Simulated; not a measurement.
Question: The mean radii <r> (bohr) of the occupied orbitals of an atom or ion are listed with their occupations. Calculated with a radial shooting solver on a logarithmic mesh with Libxc functionals: scalar-relativistic Kohn-Sham, LDA (Slater exchange, Perdew-Wang correlation), spin-unpolarised, spherical densities, finite nucleus; Fermi nuclear charge, rms radius of each element as measured or else 0.836 A^(1/3) + 0.57 fm.

| orbital | occ. | <r> |
|---|---|---|
| 1s | 2 | 0.01389 |
| 2s | 2 | 0.05831 |
| 2p | 6 | 0.05414 |
| 3s | 2 | 0.1504 |
| 3p | 6 | 0.1543 |
| 3d | 10 | 0.1403 |
| 4s | 2 | 0.3262 |
| 4p | 6 | 0.3509 |
| 4d | 10 | 0.3644 |
| 4f | 14 | 0.3623 |
| 5s | 2 | 0.6819 |
| 5p | 6 | 0.7679 |
| 5d | 10 | 0.9069 |
| 6s | 2 | 1.508 |
| 6p | 6 | 1.864 |
| 7s | 2 | 4.106 |
| 5f | 2 | 1.613 |
| 6d | 1 | 3.321 |

Name the element and its charge.

Answer: Z = 91, protactinium, charge 0: Pa in [Rn] 5f2 6d1 7s2. The 1s radius gives Z: for a bare nucleus <r> = (2 gamma + 1)/(2Z) with gamma = sqrt(1 - (Z/c)^2), 0.01371 bohr for Z = 91, and screening makes it slightly larger (0.01389 here). The occupations add up to 91, and the charge is Z minus that.

Run time: the run behind this took 2.7 s (wall time) on one thread (processor not recorded).
